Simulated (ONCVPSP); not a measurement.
**Logarithmic derivatives: indium (In), ONCV**

In (Z = 49), optimised norm-conserving Vanderbilt (ONCV), made with ONCVPSP 4.0.1 (LDA (Perdew-Zunger), fully relativistic). Core [Kr], reference 4d10 5s1 (charge +2). Waves: 5s: rc 1.85 bohr, ncon 4, nbas 8, qcut 3 1/bohr, 1 projector; p scattering state at 0.33 Ha: rc 2.00 bohr, ncon 3, nbas 7, qcut 4.9 1/bohr, 2 projectors, debl 2.9 Ha; 4d: rc 1.00 bohr, ncon 5, nbas 8, qcut 11.5 1/bohr, 2 projectors, debl 2.4 Ha; f scattering state at 0.3 Ha: rc 1.85 bohr, ncon 3, nbas 6, qcut 6.2 1/bohr, 2 projectors, debl 3.5 Ha. Local part: polynomial inside 0.85 bohr (lpopt 5, dvloc0 3 Ha). Core correction: none.

Open shells are filled in proportion to 2j + 1.

In the p channel the program set the typed energies aside and used 0.050, 2.950 Ha (j = l + 1/2; the other j can differ).

The phase is arctan(r·R′/R) of the radial function R(r), unwrapped; energies in Ha, scanned from -3 to 5 Ha. A pole is an energy at which the radial function vanishes at the test radius. The pseudo phase is shifted by a multiple of π to meet the all-electron one at the reference energy, and phase errors are pseudo minus all-electron; the curves can meet again beyond the range given. Levels narrower than the energy grid can be missing from the lists of poles.

Question: For each channel, where are the poles, and over which energies does the pseudopotential scatter like the atom?

Answer:

```
channel  radius (bohr)  reference energy (Ha)  poles, all-electron  poles, pseudo  unbroken range about the reference energy with phases within 0.05 rad  phase error 1 Ha above the reference energy (rad)
      s           1.88                  -0.89                 2.17    -0.13, 2.84                                                             below -0.4                                             -2.874
   p3/2           2.04                   0.05                 2.31           2.31                                                            -2.8 to 4.5                                             -0.001
   p1/2           2.04                   0.05                 2.11           2.10                                                              below 4.3                                             -0.003
   d5/2           1.02                  -1.34                 4.43           4.42                                                        the whole range                                             +0.000
   d3/2           1.02                  -1.37                 4.29           4.28                                                        the whole range                                             +0.000
   f7/2           1.88                   0.30                 1.65           1.63                                                        the whole range                                             -0.006
   f5/2           1.88                   0.30                 1.65           1.62                                                        the whole range                                             -0.006
```

Note: ghosts flagged at negative energy: s at -396.1 eV, p3/2 at -94.8 eV, p1/2 at -84.3 eV, s at -5.2 eV (a further GHOST(-) flag falls on a real empty level of the atom); no localised positive-energy state flagged. A true bound ghost makes a file unfit for plane-wave use.

Phases in the d3/2 channel:

```tsv
E (Ha)	all-electron	pseudo
-2.98	-0.103	-0.104
-2.76	-0.241	-0.241
-2.54	-0.376	-0.376
-2.32	-0.503	-0.503
-2.10	-0.620	-0.620
-1.88	-0.725	-0.725
-1.66	-0.818	-0.818
-1.44	-0.900	-0.900
-1.22	-0.972	-0.972
-1.00	-1.035	-1.035
-0.78	-1.090	-1.090
-0.56	-1.138	-1.138
-0.34	-1.181	-1.181
-0.12	-1.219	-1.219
0.10	-1.253	-1.253
0.32	-1.284	-1.284
0.54	-1.312	-1.312
0.76	-1.337	-1.337
0.98	-1.360	-1.360
1.20	-1.381	-1.381
1.42	-1.401	-1.401
1.64	-1.419	-1.419
1.86	-1.435	-1.435
2.08	-1.451	-1.451
2.30	-1.466	-1.466
2.52	-1.480	-1.480
2.74	-1.493	-1.493
2.96	-1.505	-1.506
3.18	-1.517	-1.518
3.40	-1.529	-1.529
3.62	-1.540	-1.540
3.84	-1.550	-1.551
4.06	-1.561	-1.561
4.28	-1.571	-1.571
4.50	-1.580	-1.581
4.72	-1.590	-1.591
4.94	-1.599	-1.600
```

Cost: the ONCVPSP run behind this took 8.1 s on one thread (processor not recorded).
